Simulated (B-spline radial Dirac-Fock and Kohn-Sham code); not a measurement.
Magnetic form factor of the 6d shell of Pa

System: the free protactinium atom, configuration [Rn] 5f3 6d1 7s1 (not the ground configuration).

Model: Dirac-Fock densities. Program: a radial finite-basis atomic code. ⟨j_K⟩ is the integral of the 6d radial density with the spherical Bessel function j_K(4πsr), s = sin θ/λ.

| s (Å⁻¹) | ⟨j0⟩ | ⟨j2⟩ | ⟨j4⟩ |
| --- | --- | --- | --- |
| 0 | 1.0000 | 0.0000 | 0.0000 |
| 0.05 | 0.7099 | 0.1057 | 0.0072 |
| 0.1 | 0.2816 | 0.2028 | 0.0494 |
| 0.15 | 0.0580 | 0.1828 | 0.0894 |
| 0.2 | -0.0155 | 0.1227 | 0.0996 |
| 0.25 | -0.0255 | 0.0688 | 0.0893 |
| 0.3 | -0.0156 | 0.0318 | 0.0708 |
| 0.35 | -0.0034 | 0.0102 | 0.0514 |
| 0.4 | 0.0054 | -0.0003 | 0.0345 |
| 0.45 | 0.0099 | -0.0039 | 0.0212 |
| 0.5 | 0.0109 | -0.0036 | 0.0116 |
| 0.6 | 0.0075 | 0.0007 | 0.0014 |
| 0.7 | 0.0027 | 0.0042 | -0.0011 |
| 0.8 | -0.0003 | 0.0053 | -0.0003 |
| 0.9 | -0.0014 | 0.0046 | 0.0013 |
| 1 | -0.0011 | 0.0031 | 0.0026 |
| 1.1 | -0.0003 | 0.0016 | 0.0031 |
| 1.2 | 0.0005 | 0.0005 | 0.0030 |
| 1.4 | 0.0015 | -0.0004 | 0.0019 |
| 1.6 | 0.0014 | -0.0002 | 0.0007 |

Radial moments of the shell: ⟨r²⟩ = 19.36, ⟨r⁴⟩ = 779.9, ⟨r⁶⟩ = 56350 in powers of bohr.

Values without a named source are computed, but for edge energies of neutral atoms, which are taken from tables.
